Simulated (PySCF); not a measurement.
C₂H₆BFN₂, SMILES C=C(F)B(N)N. Atoms are numbered in the order given.

```xyz
12

C      1.8857     0.6189    -0.0460
C      0.7885    -0.1252     0.1354
F      0.9548    -1.3761     0.6542
B     -0.7275     0.2221    -0.1668
N     -1.6682    -0.7897     0.1265
N     -1.0779     1.4853    -0.7007
H      1.8035     1.6260    -0.4597
H      2.8801     0.2426     0.2109
H     -1.3658    -1.6767     0.5072
H     -2.6664    -0.7122    -0.0130
H     -2.0286     1.7579    -0.9122
H     -0.4008     2.2063    -0.9044
```

Geometry optimised at r2SCAN-D4/def2-SVP. The structure was generated by enumeration, and PubChem lists no compound with its InChIKey, so it may never have been made. The values are those of a single conformer.

The numbers are results of PySCF with PBE/def2-TZVP, not measurements.

ESP charges are fitted to the potential on shells at 1.4 to 2.0 van der Waals radii. Atomic charges (e):

```json
[
 {"atom": "C1", "meta-Löwdin": "-0.31", "ESP fit": "-0.62", "Mulliken": "-0.30", "Löwdin": "-0.19"},
 {"atom": "C2", "meta-Löwdin": "0.20", "ESP fit": "[?]", "Mulliken": "0.17", "Löwdin": "-0.23"},
 {"atom": "F3", "meta-Löwdin": "-0.27", "ESP fit": "[?]", "Mulliken": "-0.19", "Löwdin": "0.18"},
 {"atom": "B4", "meta-Löwdin": "0.12", "ESP fit": "[?]", "Mulliken": "0.19", "Löwdin": "-0.82"},
 {"atom": "N5", "meta-Löwdin": "-0.47", "ESP fit": "-1.07", "Mulliken": "-0.49", "Löwdin": "0.05"},
 {"atom": "N6", "meta-Löwdin": "-0.48", "ESP fit": "-1.12", "Mulliken": "-0.49", "Löwdin": "0.05"},
 {"atom": "H7", "meta-Löwdin": "0.13", "ESP fit": "0.21", "Mulliken": "0.10", "Löwdin": "0.13"},
 {"atom": "H8", "meta-Löwdin": "0.13", "ESP fit": "0.24", "Mulliken": "0.12", "Löwdin": "0.13"},
 {"atom": "H9", "meta-Löwdin": "0.25", "ESP fit": "0.39", "Mulliken": "0.24", "Löwdin": "0.18"},
 {"atom": "H10", "meta-Löwdin": "0.23", "ESP fit": "0.43", "Mulliken": "0.21", "Löwdin": "0.17"},
 {"atom": "H11", "meta-Löwdin": "0.23", "ESP fit": "0.45", "Mulliken": "0.21", "Löwdin": "0.17"},
 {"atom": "H12", "meta-Löwdin": "0.24", "ESP fit": "0.41", "Mulliken": "0.22", "Löwdin": "0.18"}
]
```

### Question
What belongs in the gaps? (An estimate is asked for; the answer gives what the named calculation found.)

### Answer

- C2, ESP fit: 0.19
- F3, ESP fit: -0.17
- B4, ESP fit: 0.66

Computed Mayer and Wiberg (Löwdin basis) orders of the bonds:
```csv
bond,Mayer,Wiberg
C1–C2,1.84,2.06
C2–F3,1.00,1.64
C2–B4,1.01,1.07
B4–N5,1.30,1.77
B4–N6,1.27,1.76
C1–H7,0.95,0.87
C1–H8,0.93,0.88
N5–H9,0.91,0.89
N5–H10,0.92,0.91
N6–H11,0.92,0.90
N6–H12,0.92,0.90
```
